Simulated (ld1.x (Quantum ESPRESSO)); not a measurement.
# H: excitation energies, all-electron against TM

| Property | Result |
| --- | --- |
| Element | hydrogen |
| Generator | ld1.x (Quantum ESPRESSO) 7.5 |
| Type | norm-conserving Troullier–Martins (Kleinman–Bylander form) |
| Functional | LDA (PZ) |
| Relativity | scalar-relativistic |
| Frozen core | none |
| Valence charge | 1 |
| Reference configuration | 1s1 |
| Partial waves | 2p channel at 0.15 Ry: rc 0.80 bohr; 1s (bound): rc 1.00 bohr |
| Local potential | the s channel |
| Core correction | none |

Energies are relative to the spin-unpolarised reference configuration 1s1; without spin polarisation the order of configurations can differ from experiment. Spin-polarised rows fill each open shell by Hund’s rule, majority spin first.

```tsv
valence configuration	charge	ΔE all-electron (eV)	error AE − PS (meV)
1s0.5	+0.5	4.645	+0.4
1s1 (spin-polarised)	0	-0.897	-1.9
1s0.5 (spin-polarised)	+0.5	4.258	-0.8
```

The calculation behind this took 0.29 s of wall time on one thread (processor not recorded).
